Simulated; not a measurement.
Saddle point of CH9NSSi, singlet (SiH₄S ([SiH3][SH]) + CH₅N ([CH3][NH2]) → CH₇NSi ([CH3][NH][SiH3]) + H₂S; bonds formed: Si1–N7, S2–H6; bonds broken: Si1–S2, H6–N7), PBE0-D4/def2-TZVP structure:

| atom | x (Å) | y (Å) | z (Å) |
| --- | --- | --- | --- |
| Si1 | -1.1680 | -0.3190 | -0.7889 |
| S2 | 0.0767 | -2.3719 | 0.9215 |
| H3 | -1.2888 | -1.5243 | -1.6254 |
| H4 | -1.9928 | -0.1547 | 0.4189 |
| H5 | -1.4908 | 0.8508 | -1.6762 |
| H6 | 0.8052 | -0.8682 | 0.1143 |
| N7 | 0.6005 | 0.0892 | -0.4526 |
| C8 | 0.8187 | 1.2629 | 0.4034 |
| H9 | -0.1185 | -1.7617 | 2.1025 |
| H10 | 1.1448 | 0.1498 | -1.3095 |
| H11 | 0.3505 | 2.1518 | -0.0218 |
| H12 | 1.8860 | 1.4396 | 0.5348 |
| H13 | 0.3764 | 1.0557 | 1.3788 |

Energies are electronic, without zero-point energy. Barriers and step energies count from the start structure reached by relaxing down the imaginary mode; all methods use the PBE0-D4 structures, on which another method's saddle can fall below an end. Basis: def2-TZVPP, with def2-QZVPP for the basis limit; cores frozen in the correlated methods. B3LYP uses VWN-RPA correlation. Extrapolation: Hartree–Fock as exp(−7.88 √X), correlation as X^−2.97.

```json
{"method": "SPW92", "barrier (kJ/mol)": "?", "step energy (kJ/mol)": "26.4"}
{"method": "PBE-D4", "barrier (kJ/mol)": "79.3", "step energy (kJ/mol)": "25.5"}
{"method": "BLYP-D4", "barrier (kJ/mol)": "83.1", "step energy (kJ/mol)": "15.2"}
{"method": "r2SCAN-D4", "barrier (kJ/mol)": "83.9", "step energy (kJ/mol)": "22.3"}
{"method": "B97M-V", "barrier (kJ/mol)": "101.4", "step energy (kJ/mol)": "22.4"}
{"method": "PBE0-D4", "barrier (kJ/mol)": "86.7", "step energy (kJ/mol)": "25.3"}
{"method": "B3LYP-D4", "barrier (kJ/mol)": "?", "step energy (kJ/mol)": "15.5"}
{"method": "r2SCAN0-D4", "barrier (kJ/mol)": "88.9", "step energy (kJ/mol)": "22.9"}
{"method": "BHLYP-D4", "barrier (kJ/mol)": "98.1", "step energy (kJ/mol)": "15.9"}
{"method": "CAM-B3LYP-D4", "barrier (kJ/mol)": "91.1", "step energy (kJ/mol)": "11.9"}
{"method": "wB97X-V", "barrier (kJ/mol)": "97.0", "step energy (kJ/mol)": "19.7"}
{"method": "wB97M-V", "barrier (kJ/mol)": "?", "step energy (kJ/mol)": "22.0"}
{"method": "B2PLYP", "barrier (kJ/mol)": "92.1", "step energy (kJ/mol)": "13.4"}
{"method": "PBE-QIDH", "barrier (kJ/mol)": "91.5", "step energy (kJ/mol)": "22.7"}
{"method": "RPA on PBE", "barrier (kJ/mol)": "97.8", "step energy (kJ/mol)": "13.3"}
{"method": "HF", "barrier (kJ/mol)": "119.0", "step energy (kJ/mol)": "5.9"}
{"method": "MP2", "barrier (kJ/mol)": "90.5", "step energy (kJ/mol)": "17.9"}
{"method": "CCSD", "barrier (kJ/mol)": "100.4", "step energy (kJ/mol)": "14.5"}
{"method": "CCSD(T)", "barrier (kJ/mol)": "95.5", "step energy (kJ/mol)": "16.5"}
```

Problem. Fill in the withheld barriers. (Judge from chemistry; the value comes from the calculation.)

Solution. By the calculation: B3LYP-D4 88.8; SPW92 59.9; wB97M-V 94.9 kJ/mol. Each is the energy of the saddle less that of the start structure, by the same method.

For comparison, the barrier by CCSD(T) at an estimated basis limit (MP2 extrapolated from triple and quadruple zeta, plus CCSD(T) − MP2 in triple zeta) is 91.7 kJ/mol.

T1 diagnostic: at most 0.011.

Labels in which every atom is bracketed show which atoms are joined, not bond orders.

For scale, one of the runs: CCSD(T)/def2-TZVPP, 272 basis functions, launched by `dft run in.yaml --threads 8 --pin off --events-out ev --progress --plain --max-ram 19148MiB`. Time: 58 s of wall clock on 8 CPU threads of an AMD EPYC 7R43; the host was shared. Peak host memory: 6.9 GiB.
